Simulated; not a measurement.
Values are calculated unless marked as measured or tabulated.
Q: These are the eigenvalues of the occupied orbitals of an atom or ion with whole-number occupations (eV). Code: a radial shooting solver on a logarithmic mesh with Libxc functionals. Model: Dirac Kohn-Sham, LDA (Slater exchange, Perdew-Wang correlation), spin-unpolarised, spherical densities, point nucleus.

| orbital | eigenvalue |
|---|---|
| 1s1/2 | -101670.7 |
| 2s1/2 | -19025.47 |
| 2p1/2 | -18332.59 |
| 2p3/2 | -15426.08 |
| 3s1/2 | -5097.040 |
| 3p1/2 | -4783.528 |
| 3p3/2 | -4122.754 |
| 3d3/2 | -3616.792 |
| 3d5/2 | -3479.003 |
| 4s1/2 | -1614.518 |
| 4p1/2 | -1475.782 |
| 4p3/2 | -1302.302 |
| 4d3/2 | -1078.583 |
| 4d5/2 | -1045.567 |
| 4f5/2 | -754.5893 |
| 4f7/2 | -746.0475 |
| 5s1/2 | -662.9766 |
| 5p1/2 | -606.6423 |
| 5p3/2 | -557.9841 |
| 6s1/2 | -357.0297 |

Which element is it, and in what charge state? The configuration may be excited. Open shells, if any, fill j = l - 1/2 first.

A: Z = 87, francium, charge +20: Fr20+ in [Xe] 4f11 6s2. The list shows which subshells hold electrons but not how many an open one holds; the 1s level, -3736.3 hartree, gives Z - s = 86.4 by -(Z - s)^2/2, which with screening and relativity narrows Z to a few neighbours, and the depths of the outer levels then fix element, charge and occupations together.

The calculation behind this took 0.17 s of wall time on one thread (processor not recorded).
